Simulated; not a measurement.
Program: an electronic-structure code.

A structure relaxed at PBE0-D4/def2-TZVP, charge 0, multiplicity 1:

| atom | x (Å) | y (Å) | z (Å) |
| --- | --- | --- | --- |
| C1 | -0.0098 | -1.4877 | -1.9777 |
| C2 | 0.1163 | -0.7443 | -0.6920 |
| C3 | -0.3376 | -1.1915 | 0.4777 |
| C4 | -0.1455 | -0.3574 | 1.7041 |
| C5 | -0.5353 | 1.1004 | 1.4346 |
| C6 | 0.0298 | 1.6371 | 0.1072 |
| C7 | 0.8126 | 0.5858 | -0.6895 |
| H8 | -0.5646 | -0.9006 | -2.7180 |
| H9 | 0.9753 | -1.6869 | -2.4143 |
| H10 | -0.5222 | -2.4419 | -1.8422 |
| H11 | -0.8418 | -2.1510 | 0.5492 |
| H12 | 0.9085 | -0.3959 | 2.0138 |
| H13 | -0.7220 | -0.7491 | 2.5451 |
| H14 | -1.6265 | 1.1578 | 1.4126 |
| H15 | -0.2106 | 1.7253 | 2.2709 |
| H16 | 0.6759 | 2.5008 | 0.2857 |
| H17 | -0.7925 | 1.9957 | -0.5173 |
| H18 | 1.8076 | 0.4622 | -0.2405 |
| H19 | 0.9826 | 0.9412 | -1.7094 |

Give its formula and SMILES.

C7H12, `CC1=CCCCC1`.

Point group (tolerance 0.08 Å, 0.16 Å for H)?

C1.

Summarise the bond lengths by kind.

7 × C–C 1.332 to 1.539 Å; 12 × C–H 1.086 to 1.099 Å.

Wall-clock time of a run on this molecule (19 atoms): PBE0-D4/def2-TZVP relaxation, 17 s. It ran on one NVIDIA H100 GPU, with 2 threads of AMD EPYC 7R13. The host and GPU were shared with other jobs. The program was a development build.
